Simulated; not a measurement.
Reactions of `[NH]=[Mo](=[NH])([NH2])[NH2]`.

Program: an electronic-structure code. Geometries: PBE0-D4/def2-TZVP. ΔE: electronic, gas phase. CBS: MP2 limit from def2 TZ/QZ plus the TZ coupled-cluster correction, frozen cores. This one scheme is used for every species. Functionals use def2-TZVPP. Elements past krypton have def2 core potentials. For Mo outer-core shells are correlated without core-valence functions, which leaves a few kJ/mol of doubt a bond. One conformer a species, not always the lowest.

| reaction | ωB97M-V (eV) | B2PLYP (eV) | PBE-D4 (eV) |
| --- | --- | --- | --- |
| `[NH]=[Mo](=[NH])([NH2])[NH2]` + H₂O → `[NH]=[Mo](=[NH])([NH2])[OH]` + NH₃ | -0.34 | -0.36 | -0.35 |
| `[NH]=[Mo](=[NH])([NH2])[NH2]` + CH₃OH → `C[O][Mo](=[NH])(=[NH])[NH2]` + NH₃ | -0.40 | -0.43 | -0.44 |
| `[NH]=[Mo](=[NH])([NH2])[NH2]` + HCl → `[NH]=[Mo](=[NH])([NH2])[Cl]` + NH₃ | -0.86 | -0.94 | -0.88 |
| `[NH]=[Mo](=[NH])([NH2])[NH2]` + H–F → `[NH]=[Mo](=[NH])([NH2])[F]` + NH₃ | -0.77 | -0.78 | -0.77 |

Question: Give the CCSD(T)/CBS values in the same order. (An estimate is asked.)

Answer: Computed: -0.29, -0.40, -0.91, -0.66 eV.

Largest T1 diagnostic: 0.022, for `[NH]=[Mo](=[NH])([NH2])[OH]`.

Wall-clock times of runs on species here: PBE0-D4/def2-TZVP vibrational analysis (9 runs), 0.8 s to 2.4 min each. They ran on 2 to 4 threads of various AMD EPYC, Arm Neoverse and Intel Xeon processors (where recorded). Some shared hosts; development build.
